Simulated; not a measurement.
Reaction (redistribution): `CO[SiH](Cl)Cl` + `[SiH3]NB[SeH]` → `CO[Si](Cl)(Cl)[SeH]` + `BN[SiH3]`

Computed with an electronic-structure code on PBE0-D4/def2-TZVP structures; ΔE is electronic, products minus reactants. CCSD(T)/CBS is the MP2 limit (def2-TZVPP, def2-QZVPP) plus CCSD(T) − MP2 in def2-TZVPP, frozen cores. DFT in def2-TZVPP. B3LYP here is the variant with VWN-RPA as its local correlation; programs differ in this. For Se outer-core shells are correlated without core-valence functions, which leaves a few kJ/mol of doubt a bond. Scalar relativity is left out up to krypton. One conformer a species, not always the lowest.

`CO[SiH](Cl)Cl`:

Cartesian coordinates in Å:
```
C -0.685 1.114 0.510
O -0.132 0.493 -0.635
Si 0.624 -0.931 -0.688
Cl 2.268 -0.926 0.527
Cl -0.606 -2.432 -0.046
H 0.084 1.290 1.268
H -1.103 2.070 0.199
H -1.479 0.499 0.941
H 1.029 -1.176 -2.076
```

`[SiH3]NB[SeH]`:

Cartesian coordinates in Å:
```
Si -0.713 -1.369 0.613
N 0.322 -0.065 0.094
B -0.087 1.079 -0.603
Se 1.089 2.523 -1.172
H -0.654 -1.521 2.091
H -2.091 -1.040 0.184
H -0.274 -2.653 0.006
H 1.304 -0.148 0.320
H -1.235 1.230 -0.897
H 2.340 1.963 -0.635
```

`CO[Si](Cl)(Cl)[SeH]`:

Cartesian coordinates in Å:
```
C 1.348 0.849 -0.637
O 0.996 -0.074 0.380
Si -0.508 -0.513 0.773
Cl -1.670 1.116 1.198
Cl -0.346 -1.629 2.459
Se -1.405 -1.655 -0.961
H 1.008 1.855 -0.378
H 2.434 0.848 -0.719
H 0.914 0.562 -1.599
H -2.772 -1.359 -0.518
```

`BN[SiH3]`:

Z-matrix (Å, degrees):
```
Si
N 1 1.745
H 1 1.487 2 110.4
H 1 1.480 2 107.6 3 -120.5
H 1 1.487 2 110.4 3 119.0
B 2 1.399 1 126.7 3 120.4
H 2 1.011 1 116.7 3 -59.6
H 6 1.198 2 119.6 1 -180.0
H 6 1.198 2 119.0 1 -0.0
```

Problem. Is it downhill or uphill in electronic energy at CCSD(T)/CBS, and by how much? (An estimate is asked.)

Solution. Computed: Uphill: ΔE = +9.3 kJ/mol.

Problem. What do these levels give: PBE-D4, B3LYP-D4, ωB97M-V, PBE, PBE0, B3LYP, SCS-MP2/def2-TZVPP, CCSD/def2-TZVPP, CCSD(T)/def2-TZVPP, HF/def2-QZVPP, MP2/def2-QZVPP, MP2/CBS(def2)? (Estimate.)

Solution. The calculation gave: PBE-D4 9.7, B3LYP-D4 8.1, ωB97M-V 7.5, PBE 14.1, PBE0 13.3, B3LYP 15.5, SCS-MP2/def2-TZVPP 12.8, CCSD/def2-TZVPP 15.1, CCSD(T)/def2-TZVPP 14.3, HF/def2-QZVPP 16.8, MP2/def2-QZVPP 8.1, MP2/CBS(def2) 6.0 kJ/mol.

Largest T1 diagnostic among the species: 0.012.

The D4 term adds −7.4 kJ/mol with B3LYP and −4.0 kJ/mol with PBE0; it sums over pairs of atoms, weighted by their polarisabilities, and B3LYP, whose exchange is more repulsive, gets the larger term.

Wall-clock times of runs on species here (9 to 10 atoms): PBE-D4/def2-TZVPP single point (4 runs), 1.1 to 5.5 s each on 2 to 4 threads, plus one NVIDIA H100 GPU for one of the runs; B97M-V/def2-TZVPP single point (2 runs), 3.7 to 10 s each on 4 threads; MP2/def2-QZVPP single point (4 runs), 6 to 31 s each on 2 to 4 threads, plus one NVIDIA H100 GPU for one of the runs; PBE0-D4/def2-TZVP vibrational analysis (2 runs), 32 s to 2.3 min each on 4 threads. They ran on various AMD EPYC and Arm Neoverse processors. The hosts and some GPUs were shared with other jobs. The program was a development build.
